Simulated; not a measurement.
Isolated molecules relaxed with PBE0-D4/def2-TZVP; ΔE leaves out vibrations. CCSD(T)/CBS adds triple-zeta CCSD(T) − MP2 to the extrapolated MP2 energy (def2 sets, frozen cores). DFT in def2-TZVPP. B3LYP here is the variant with VWN-RPA as its local correlation; programs differ in this. Elements past krypton have def2 core potentials. For Sn outer-core shells are correlated without core-valence functions, which leaves a few kJ/mol of doubt a bond. Each species was taken in one conformer, which may not be the lowest.

`C[B](C)[SnH3]` + CH₃NH₂ → `N[CH2][SnH3]` + `CBC`  (formal exchange of groups at the Sn–B bond)

```tsv
level	ΔE (kcal/mol)
PBE-D4	7.1
B3LYP-D4	5.9
B2PLYP	5.3
r2SCAN	6.3
HF/def2-TZVPP	4.6
CCSD/def2-TZVPP	5.8
CCSD(T)/def2-TZVPP	5.8
HF/CBS(def2)	4.4
```

Question: What does CCSD(T)/CBS give? (Best estimate.)

Answer: the program gave: +6.2 kcal/mol. The listed levels differ from it by 0.9, -0.3, -0.9, 0.1, -1.6, -0.4, -0.4, -1.8 kcal/mol.

Largest T1 diagnostic among the species: 0.012.

In def2-TZVPP, CCSD(T) changes the Hartree–Fock value by +1.3 kcal/mol (the triples alone add +0.1 kcal/mol) and MP2 changes it by +1.0 kcal/mol.

CCSD(T)/CBS has its own doubt, a few kJ/mol and more with outer-core shells, so smaller differences from it don't rank the levels.

Wall-clock times of runs on species here (7 to 13 atoms): PBE-D4/def2-TZVPP single point (4 runs), 1.1 to 2.6 s each on 2 to 4 threads; PBE0-D4/def2-TZVP vibrational analysis (3 runs), 25 s to 2 min each on 2 threads. The processor was Arm Neoverse V2 (where recorded). Some hosts were shared with other jobs. The program was a development build.
